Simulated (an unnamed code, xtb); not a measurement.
One start relaxed at several levels (xtb for GFN2-xTB, else the unnamed code in def2-TZVP; the unnamed code runs restricted): Cl2H2O2Si2 (intended: SMILES Cl[Si@H]1O[Si@H](Cl)O1), bond Cl1-Si2 stretched by 0.5 A.

```xyz
8

Cl    -1.6804     1.2048    -2.5875
Si    -0.4081     1.0356    -0.3326
O     -1.0323    -0.2359     0.6367
Si     0.4693    -1.0437     0.4413
Cl     1.4965    -1.1803     2.2616
O      1.0936     0.2277    -0.5281
H     -0.2769     2.2986     0.4094
H      0.3383    -2.3068    -0.3008
```
Charge 0, spin multiplicity 1.

Bonds are judged by distance (1.2 times the sum of covalent radii, 1.32 for bridging hydrogen, 1.5 where pieces are held stiffly; atoms across a flat four-ring of two O, N, S or halogen bridges, and doubly bridged s-block atoms, are not joined).

```tsv
level	first stationary point	lowering from it (kcal/mol)	final structure	point group	Cl–Si bonds (Å)	O–Si bonds (Å)	Si–H bonds (Å)	lowest mode (cm⁻¹)	rough cost (core-s, shared machine)
GFN2-xTB	minimum	0.0	same bonds	C2h	1.960	1.667	1.437	81	-
PBE	minimum	0.0	same bonds	C2h	2.041	1.687	1.479	76	400
PBE0	minimum	0.0	same bonds	C2h	…	1.667	…	79	600
```

Task: Estimate the withheld PBE0 entries.

Result: 
- PBE0, Cl–Si bonds (Å): 2.024
- PBE0, Si–H bonds (Å): 1.468

GFN2-xTB: Another start of this set ends 2.86 kcal/mol lower at this level (O=[SiH]O[SiH](Cl)Cl; C1).
